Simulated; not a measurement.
Program: an electronic-structure code.

input.yaml

```yaml
crystal:
  periodic: [false, false, false]
  atoms:
    - { symbol: B, position_ang: [-0.078605, -0.468215, -0.120856] }
    - { symbol: Cl, position_ang: [-0.043477, -1.151488, 1.537664] }
    - { symbol: O, position_ang: [1.022958, -0.474674, -0.8904] }
    - { symbol: H, position_ang: [1.803085, -0.836276, -0.440327] }
    - { symbol: H, position_ang: [-1.107576, -0.072569, -0.5563] }
    - { symbol: S, position_ang: [0.104021, 2.683245, 1.111486] }
    - { symbol: H, position_ang: [1.319031, 2.680437, 1.698932] }
    - { symbol: H, position_ang: [-0.498235, 2.16444, 2.203101] }
basis:
  gaussian: { orbitals: "6-31G*" }
hamiltonian:
  xc: b3lyp
  dispersion: d4
neb:
  order_check: false
  images: 7
  f_tol: 0.05
  max_iterations: 8
  max_displacement: 0.5
  optimiser: fire
  final_atoms:
    - { symbol: B, position_ang: [0.2602284, 0.5284078, -0.40990452] }
    - { symbol: Cl, position_ang: [-0.82972451, -0.20689744, 3.48225667] }
    - { symbol: O, position_ang: [1.50642085, 0.04374715, -0.61819132] }
    - { symbol: H, position_ang: [1.50378191, -0.74699289, -1.1776557] }
    - { symbol: H, position_ang: [-0.7258646, 0.04179667, -0.87349122] }
    - { symbol: S, position_ang: [0.04259419, 2.0091101, 0.63850159] }
    - { symbol: H, position_ang: [1.34587712, 2.18476918, 0.95214188] }
  initial_path: idpp
```

Run as:

```bash
$ dft run input.yaml --threads 1 --pin off --max-ram 2048MiB --backend cpu --events-out ev --progress --plain --runs-dir out
```

Question: Does this input run?

Answer: The program refused the input.

```
Error: invalid value for `neb.final_atoms`: lists 7 atoms but crystal.atoms has 8 — the final endpoint must contain the same atoms in the same order
```

Run time: the B3LYP-D4/6-31G* path search behind this (8 atoms in its input) lasted 0.03 s of wall time on one thread of Intel Xeon Platinum 8259CL (Skylake/Cascade Lake). The host was shared, and the program was a development build.
